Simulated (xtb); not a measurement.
xtb input:

```bash
xtb mol.xyz --gfn 2 --ohess tight --chrg 1 --uhf 0
```
mol.xyz:
```
2

Zn    -0.43378684    -0.41983650    -0.61260382
F      0.39849773     0.40934442     0.60154630
```

Problem. What final total energy does it print?

Solution. -4.65965 Eh (GFN2-xTB).
